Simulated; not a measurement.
A geometry optimisation was started from the structure below. [AsH3]+, start shape: trigonal planar.

```xyz
4

As     0.0000     0.0000     0.0000
H      1.5896     0.0000     0.0000
H     -0.7948     1.3767     0.0000
H     -0.7948    -1.3767     0.0000
```
Charge +1, spin multiplicity 2.

### Question
Describe the outcome of relaxing it with PBE-D3(BJ)/def2-TZVP, unrestricted as run.

### Answer
After 3 energy evaluations the energy has fallen by 4.68 kcal/mol and the intended bonds are there, in a shape that is trigonal planar. The end point (D3h): first-order saddle, 584i cm⁻¹. The lowest imaginary mode moves mainly H2, H3, H4. The symmetry of the start probably held the run here.
Pushed off the saddle, the structure relaxes by a further 3.36 kcal/mol and now the bonds are those of the previous point, in a shape that is pyramidal, angles summing to 337° (now against before: another conformation or arrangement). The end point (C3v): minimum.

Final geometry:
```xyz
4

As     0.0000     0.0000    -0.1729
H      1.4485     0.0000     0.2549
H     -0.7242     1.2544     0.2549
H     -0.7242    -1.2544     0.2549
```

At the end point <S²> = 0.75. Bonds are judged by distance (1.2 times the sum of covalent radii, 1.32 for bridging hydrogen, 1.5 where pieces are held stiffly; atoms across a flat four-ring of two O, N, S or halogen bridges, and doubly bridged s-block atoms, are not joined).
